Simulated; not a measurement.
CH₃BO₂Se. Total charge 0; spin multiplicity 1. The bonds changed during the relaxation, so this is another structure than the one it started from.

```xyz
8

O    -0.040    0.934   -1.467
C    -0.039    0.525   -0.235
O    -0.144    1.452    0.625
B     0.081   -0.998    0.216
Se    0.045   -1.180    2.052
H     0.044    0.159   -2.042
H    -0.123    0.922    1.510
H     0.177   -1.814   -0.658
```

(1) What are the harmonic wavenumbers in cm⁻¹ at PBE0-D4/def2-TZVP (finite differences of forces, unscaled)? (An estimate is asked.)

(2) Is this a minimum?

(3) Give the ideal-gas thermochemistry at 298.15 K and 1 bar (rigid rotor, harmonic oscillator; point group Cs, symmetry number 1).

(4) And at 400, 500, 600, 800 and 1000 K?

Results:

(1) The calculation gave: 122, 216, 335, 566, 580, 690, 790, 794, 851, 985, 1063, 1209, 1274, 1535, 1598, 2596, 2676, 3771.

(2) Yes, all 18 modes are real.

(3) Zero-point energy 129.5 kJ/mol; H(298) − E = 145.7 kJ/mol; entropy 318.8 J/(mol·K), of which translation 170.2, rotation 113.2, vibration 35.4; G(298) − E = 50.7 kJ/mol.

(4) 
| T (K) | H − E (kJ/mol) | S (J/mol/K) | G − E (kJ/mol) |
| --- | --- | --- | --- |
| 400 | 154.9 | 345.1 | 16.9 |
| 500 | 165.4 | 368.6 | -18.8 |
| 600 | 177.2 | 389.9 | -56.8 |
| 800 | 203.3 | 427.4 | -138.6 |
| 1000 | 232.0 | 459.4 | -227.4 |

Wall-clock times of runs on this molecule (8 atoms): PBE0-D4/def2-TZVP relaxation, 39 s; PBE0-D4/def2-TZVP vibrational analysis, 2.3 min. They ran on 4 threads of Intel Xeon Platinum 8488C. The hosts were shared with other jobs. The program was a development build.
